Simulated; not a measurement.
A geometry optimisation was started from the structure below. FH5O2Si2, drawn as O[Si](O)(F)[SiH3].

```xyz
10

F     -0.8073     0.1777    -2.2330
O     -1.3583     1.5132     0.1380
Si     1.4426    -0.1192     0.0407
O     -1.5851    -1.2810    -0.0024
Si    -0.7023     0.0848    -0.5528
H     -1.2516     1.3932     1.1152
H      2.1946     1.0508    -0.4363
H      2.0004    -1.3415    -0.5564
H      1.5353    -0.2003     1.5059
H     -1.4684    -1.2776     0.9811
```
Charge 0, spin multiplicity 1.

**Question.** Does this structure survive relaxation with PBE0/def2-TZVP, restricted, and what comes out?

**Answer.** After 11 energy evaluations the energy has fallen by 58.1 kJ/mol and the intended bonds are there. The end point (Cs): first-order saddle, 184i cm⁻¹. The lowest imaginary mode moves mainly H10, H6. The symmetry of the start probably held the run here.
Pushed off the saddle, the structure relaxes by a further 12.96 kJ/mol and now the bonds are those of the previous point (now against before: another conformation, F–Si–O–H torsions 38/80° against 172°). The end point (C1): minimum.

Final geometry:
```xyz
10

F     -0.9739     0.0409    -1.7922
O     -1.1324     1.5351     0.4012
Si     1.6393    -0.1039     0.0755
O     -1.5658    -1.0605     0.4884
Si    -0.6657     0.1084    -0.2213
H     -2.0631     1.6631     0.5975
H      2.3609     0.9879    -0.6283
H      2.0841    -1.4111    -0.4798
H      1.9707    -0.0618     1.5234
H     -1.6700    -1.8934     0.0257
```

Another start of this set ends 88.5 kJ/mol lower at this level (O[SiH2]O[SiH2]F; C1). Bonds are judged by distance (1.2 times the sum of covalent radii, 1.32 for bridging hydrogen, 1.5 where pieces are held stiffly; atoms across a flat four-ring of two O, N, S or halogen bridges, and doubly bridged s-block atoms, are not joined).
